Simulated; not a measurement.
Bh3+, 104 electrons, occupied as [Hg] 5f14 6p5.75 6d4 7s0.25 (fractional occupations, a model configuration).

All-electron calculation, Dirac Kohn-Sham, PBE, spin-unpolarised, spherical densities, finite nucleus; open shells are shared between the two j in proportion to 2j + 1; Fermi nuclear charge, rms radius 5.97 fm (estimated from 0.836 A^(1/3) + 0.57 fm). Program: a radial shooting solver on a logarithmic mesh with Libxc functionals.

Energy parts (eV):
part                       energy
total                 -1137170.60
kinetic                1547211.45
electron-nucleus      -3075910.16
Hartree                 408936.57
exchange-correlation    -17408.46

Orbitals (lengths in bohr, moments of r in powers of bohr; r(max) is where P^2 peaks):
[
 {"orbital": "1s1/2", "occ.": "2", "eigenvalue (eV)": "-169277.3", "<r^4>": "8.338e-08", "r(max)": "0.005945", "small-component weight": "1.83e-01"},
 {"orbital": "2s1/2", "occ.": "2", "eigenvalue (eV)": "-33663.23", "<r^4>": "0.00001033", "r(max)": "0.03779", "small-component weight": "4.47e-02"},
 {"orbital": "2p1/2", "occ.": "2", "eigenvalue (eV)": "-32723.11", "<r^4>": "5.528e-06", "r(max)": "0.02538", "small-component weight": "4.52e-02"},
 {"orbital": "2p3/2", "occ.": "4", "eigenvalue (eV)": "-24332.62", "<r^4>": "0.00001446", "r(max)": "0.03652", "small-component weight": "3.52e-02"},
 {"orbital": "3s1/2", "occ.": "2", "eigenvalue (eV)": "-8916.756", "<r^4>": "0.0003693", "r(max)": "0.1081", "small-component weight": "1.56e-02"},
 {"orbital": "3p1/2", "occ.": "2", "eigenvalue (eV)": "-8464.635", "<r^4>": "0.0003015", "r(max)": "0.09875", "small-component weight": "1.57e-02"},
 {"orbital": "3p3/2", "occ.": "4", "eigenvalue (eV)": "-6457.493", "<r^4>": "0.0006033", "r(max)": "0.1204", "small-component weight": "1.27e-02"},
 {"orbital": "3d3/2", "occ.": "4", "eigenvalue (eV)": "-5748.489", "<r^4>": "0.0003669", "r(max)": "0.09142", "small-component weight": "1.26e-02"},
 {"orbital": "3d5/2", "occ.": "6", "eigenvalue (eV)": "-5386.181", "<r^4>": "0.0004401", "r(max)": "0.09685", "small-component weight": "1.20e-02"},
 {"orbital": "4s1/2", "occ.": "2", "eigenvalue (eV)": "-2494.822", "<r^4>": "0.007020", "r(max)": "0.2393", "small-component weight": "6.00e-03"},
 {"orbital": "4p1/2", "occ.": "2", "eigenvalue (eV)": "-2277.518", "<r^4>": "0.006841", "r(max)": "0.2338", "small-component weight": "5.92e-03"},
 {"orbital": "4p3/2", "occ.": "4", "eigenvalue (eV)": "-1716.475", "<r^4>": "0.01249", "r(max)": "0.2739", "small-component weight": "4.79e-03"},
 {"orbital": "4d3/2", "occ.": "4", "eigenvalue (eV)": "-1376.592", "<r^4>": "0.01207", "r(max)": "0.2601", "small-component weight": "4.56e-03"},
 {"orbital": "4d5/2", "occ.": "6", "eigenvalue (eV)": "-1281.719", "<r^4>": "0.01403", "r(max)": "0.2707", "small-component weight": "4.32e-03"},
 {"orbital": "4f5/2", "occ.": "6", "eigenvalue (eV)": "-834.4418", "<r^4>": "0.01203", "r(max)": "0.2230", "small-component weight": "3.97e-03"},
 {"orbital": "4f7/2", "occ.": "8", "eigenvalue (eV)": "-807.0953", "<r^4>": "0.01291", "r(max)": "0.2275", "small-component weight": "3.87e-03"},
 {"orbital": "5s1/2", "occ.": "2", "eigenvalue (eV)": "-633.6450", "<r^4>": "0.1067", "r(max)": "0.4805", "small-component weight": "2.20e-03"},
 {"orbital": "5p1/2", "occ.": "2", "eigenvalue (eV)": "-539.4364", "<r^4>": "0.1190", "r(max)": "0.4868", "small-component weight": "2.09e-03"},
 {"orbital": "5p3/2", "occ.": "4", "eigenvalue (eV)": "-385.2867", "<r^4>": "0.2190", "r(max)": "0.5641", "small-component weight": "1.64e-03"},
 {"orbital": "5d3/2", "occ.": "4", "eigenvalue (eV)": "-247.7996", "<r^4>": "0.3086", "r(max)": "0.5883", "small-component weight": "1.40e-03"},
 {"orbital": "5d5/2", "occ.": "6", "eigenvalue (eV)": "-225.4632", "<r^4>": "0.3645", "r(max)": "0.6112", "small-component weight": "1.31e-03"},
 {"orbital": "5f5/2", "occ.": "6", "eigenvalue (eV)": "-67.9350", "<r^4>": "1.113", "r(max)": "0.6803", "small-component weight": "8.59e-04"},
 {"orbital": "5f7/2", "occ.": "8", "eigenvalue (eV)": "-63.8329", "<r^4>": "1.248", "r(max)": "0.6943", "small-component weight": "8.21e-04"},
 {"orbital": "6s1/2", "occ.": "2", "eigenvalue (eV)": "-126.5422", "<r^4>": "2.168", "r(max)": "0.9777", "small-component weight": "5.91e-04"},
 {"orbital": "6p1/2", "occ.": "1.91667", "eigenvalue (eV)": "-95.3159", "<r^4>": "3.094", "r(max)": "1.039", "small-component weight": "5.01e-04"},
 {"orbital": "6p3/2", "occ.": "3.83333", "eigenvalue (eV)": "-67.1874", "<r^4>": "6.701", "r(max)": "1.241", "small-component weight": "3.42e-04"},
 {"orbital": "6d3/2", "occ.": "1.6", "eigenvalue (eV)": "-32.7905", "<r^4>": "23.17", "r(max)": "1.545", "small-component weight": "1.87e-04"},
 {"orbital": "6d5/2", "occ.": "2.4", "eigenvalue (eV)": "-30.5959", "<r^4>": "28.63", "r(max)": "1.630", "small-component weight": "1.67e-04"},
 {"orbital": "7s1/2", "occ.": "0.25", "eigenvalue (eV)": "-31.4963", "<r^4>": "65.12", "r(max)": "2.248", "small-component weight": "1.11e-04"}
]

The highest occupied level is 6d5/2 at -30.596 eV. Summed over all electrons, <r^2> = 53.49 bohr^2, which gives a Langevin (diamagnetic) susceptibility term of -42.4 x 10^-6 cm^3/mol.

Cost: the calculation behind this took 0.18 s on one thread (processor not recorded).
